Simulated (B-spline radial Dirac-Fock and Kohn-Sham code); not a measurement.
# Cm⁸¹⁺: scattering cross sections and density moments

System: curium as Cm⁸¹⁺, configuration 1s2 2s2 2p6 3s2 3p3.

These are calculated numbers from a B-spline atomic structure program; the model is configuration-average Dirac-Fock orbitals.

| Item | Value |
| --- | --- |
| Sum of ⟨r⟩ | 1.076 bohr |
| Sum of ⟨r²⟩ | 0.1236 bohr² |
| Sum of ⟨1/r⟩ | 558.76 per bohr |
| Langevin diamagnetic susceptibility | -0.0979 × 10⁻⁶ cm³/mol |
| Lamb shielding (α²/3)Σ⟨1/r⟩ | 9918 ppm |

Coherent scattering is the Thomson cross section weighted by f₀², without anomalous dispersion; incoherent scattering is Klein-Nishina weighted by S. The Lamb formula is the non-relativistic shielding expression. Electron correlation is left out. A dash stands where the photon energy is too low for the impulse approximation behind that column.

```
hν (keV)  coherent (b)  incoherent (b)  incoherent per electron (b)
       1         149.6               –                            –
       2         149.4               –                            –
      10         144.0               –                            –
 17.4793         133.6               –                            –
      20         129.3               –                            –
      30         110.7               –                            –
     500         3.109           3.802                        0.253
    1000        0.8733           2.991                        0.199
```
